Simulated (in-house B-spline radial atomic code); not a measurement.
## RPA and G0W0 on BHandHLYP: Ra⁺

Configuration [Rn] 7s1, highest spin, mean-field start BHandHLYP. Computed with an all-electron radial atomic-structure program (B-spline basis): all electrons, scalar-relativistic (spin-free one-electron X2C), finite nucleus, each spin shell either full or empty, empty states to l = 9 with an (l + 1/2)⁻⁴ tail; G0W0 by contour deformation at full frequency.

Without the two-electron picture change, the correlation of inner shells comes somewhat too large for so heavy an element.

RPA overbinds a lone outer s electron by self-correlation, and G0W0 tends to as well.

Command:
```bash
python run_gw.py task.json out
```
Settings (radii: box in bohr, nucleus in fm):
```
Z                        88
electrons                87
configuration            [Rn] 7s1
hamiltonian              x2c
method                   bhandhlyp
lmax                     9
rms_radius               5.7211
spin_polarised           True
box_radius               23.78
intervals                69
ion_configuration        [Xe] 4f14 5d10 6s2 6p6
```

Time taken, with all properties: 27 s on 1 thread of Arm Neoverse N1, on a shared host.

Energies (hartree):

| term | value |
| --- | --- |
| mean-field total | -24980.98380 |
| Hartree-Fock functional on these orbitals | -24974.47308 |
| direct second order | -8.4996 |
| second-order exchange | 2.1026 |
| SOSEX correction | 1.9956 |

Q: What is the RPA correlation energy, and what remains with SOSEX?

A: RPA gives -7.5687 hartree (-2.37 eV per electron); RPA + SOSEX gives -5.5731, and the second-order doubles -6.3969 hartree (no singles). SOSEX takes back 26 % of the RPA value.

Quasi-particle levels (eV):

| level | occupied | mean field | Σx - vxc | Σc | QP weight | G0W0 |
| --- | --- | --- | --- | --- | --- | --- |
| 7s up | yes | -8.861 | -0.59 | ? | ? | ? |
| 6p down | yes | -25.033 | -1.87 | -0.41 | 0.877 | -27.318 |
| 7s down | no | -6.231 | 2.26 | -1.42 | 0.914 | -5.389 |

G0W0 = mean field + (Σx - vxc) + Σc, with Σc (partial-wave tail included) taken at the quasi-particle energy. Only the outer levels were computed. Levels of low weight are left out.

Q: Where does G0W0 put 7s up?

A: At -10.482 eV, with Σc = -1.03 eV and a quasi-particle weight of 0.947. The tabulated removal energy is 10.147 eV (NIST, measured); the calculation leaves out spin-orbit coupling, Breit and QED terms, and what these don't explain is the method's own error.

Q: What does it cost to remove one electron (to [Xe] 4f14 5d10 6s2 6p6) by differences of total energies, each species on its own start (correlation terms add to the Hartree-Fock functional)?

A: BHandHLYP 10.058 eV, Hartree-Fock functional 9.412 eV, + RPA 10.358 eV, + RPA + SOSEX 9.999 eV, + second order 10.431 eV. Tabulated: 10.147 eV (NIST, measured); the calculation leaves out spin-orbit coupling, Breit and QED terms, and what these don't explain is the method's own error.
